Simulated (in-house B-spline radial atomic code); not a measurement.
Ionisation energies along the 33-electron series, configuration [Ar] 3d10 4s2 4p3, as differences of self-consistent energies. NIST's values go from ground level to ground level; the uncertainty of those that are theory runs from under 0.1 % in few-electron ions to several per cent in heavy many-electron ones. Computed with an all-electron radial atomic-structure program (B-spline basis): non-relativistic Hartree-Fock, average of the configuration, point nuclei.

This level leaves out relativity, spin-orbit splitting included, which matters for heavy ions.

```json
{"ion": "Am62+", "configuration after": "[Ar] 3d10 4s2 4p2", "ionisation energy (eV)": "4098.6", "IE/(q+1)² (eV)": "1.0327", "-ε less Coulomb ΔSCF (eV)": "0.44453", "tabulated value (eV)": "4191", "tabulated kind": "tabulated theory", "computed minus tabulated (eV)": "-92"}
{"ion": "Cm63+", "configuration after": "[Ar] 3d10 4s2 4p2", "ionisation energy (eV)": "4218.6", "IE/(q+1)² (eV)": "1.0299", "-ε less Coulomb ΔSCF (eV)": "0.44512", "tabulated value (eV)": "4317", "tabulated kind": "tabulated theory", "computed minus tabulated (eV)": "-98"}
{"ion": "Bk64+", "configuration after": "[Ar] 3d10 4s2 4p2", "ionisation energy (eV)": "4340.3", "IE/(q+1)² (eV)": "1.0273", "-ε less Coulomb ΔSCF (eV)": "0.4457", "tabulated value (eV)": "4445", "tabulated kind": "tabulated theory", "computed minus tabulated (eV)": "-105"}
{"ion": "Cf65+", "configuration after": "[Ar] 3d10 4s2 4p2", "ionisation energy (eV)": "4463.8", "IE/(q+1)² (eV)": "1.0247", "-ε less Coulomb ΔSCF (eV)": "0.44627", "tabulated value (eV)": "4570", "tabulated kind": "tabulated theory", "computed minus tabulated (eV)": "-106"}
{"ion": "Es66+", "configuration after": "[Ar] 3d10 4s2 4p2", "ionisation energy (eV)": "4588.9", "IE/(q+1)² (eV)": "1.0222", "-ε less Coulomb ΔSCF (eV)": "0.44684", "tabulated value (eV)": "4700", "tabulated kind": "tabulated theory", "computed minus tabulated (eV)": "-111"}
{"ion": "Fm67+", "configuration after": "[Ar] 3d10 4s2 4p2", "ionisation energy (eV)": "4715.7", "IE/(q+1)² (eV)": "1.0198", "-ε less Coulomb ΔSCF (eV)": "0.44739", "tabulated value (eV)": "4840", "tabulated kind": "tabulated theory", "computed minus tabulated (eV)": "-124"}
{"ion": "Md68+", "configuration after": "[Ar] 3d10 4s2 4p2", "ionisation energy (eV)": "4844.2", "IE/(q+1)² (eV)": "1.0175", "-ε less Coulomb ΔSCF (eV)": "0.44793", "tabulated value (eV)": "4970", "tabulated kind": "tabulated theory", "computed minus tabulated (eV)": "-126"}
{"ion": "No69+", "configuration after": "[Ar] 3d10 4s2 4p2", "ionisation energy (eV)": "4974.4", "IE/(q+1)² (eV)": "1.0152", "-ε less Coulomb ΔSCF (eV)": "0.44846", "tabulated value (eV)": "5110", "tabulated kind": "tabulated theory", "computed minus tabulated (eV)": "-136"}
{"ion": "Lr70+", "configuration after": "[Ar] 3d10 4s2 4p2", "ionisation energy (eV)": "5106.3", "IE/(q+1)² (eV)": "1.013", "-ε less Coulomb ΔSCF (eV)": "0.44898", "tabulated value (eV)": "5250", "tabulated kind": "tabulated theory", "computed minus tabulated (eV)": "-144"}
{"ion": "Rf71+", "configuration after": "[Ar] 3d10 4s2 4p2", "ionisation energy (eV)": "5240.0", "IE/(q+1)² (eV)": "1.0108", "-ε less Coulomb ΔSCF (eV)": "0.44949", "tabulated value (eV)": "5390", "tabulated kind": "tabulated theory", "computed minus tabulated (eV)": "-150"}
{"ion": "Db72+", "configuration after": "[Ar] 3d10 4s2 4p2", "ionisation energy (eV)": "5375.3", "IE/(q+1)² (eV)": "1.0087", "-ε less Coulomb ΔSCF (eV)": "0.45", "tabulated value (eV)": "5530", "tabulated kind": "tabulated theory", "computed minus tabulated (eV)": "-155"}
{"ion": "Sg73+", "configuration after": "[Ar] 3d10 4s2 4p2", "ionisation energy (eV)": "5512.3", "IE/(q+1)² (eV)": "1.0066", "-ε less Coulomb ΔSCF (eV)": "0.45049", "tabulated value (eV)": "5680", "tabulated kind": "tabulated theory", "computed minus tabulated (eV)": "-168"}
```

Run times: 24 timed runs behind this took 0.04 to 0.14 s of wall time each (median 0.06 s), on one thread (processor not recorded).
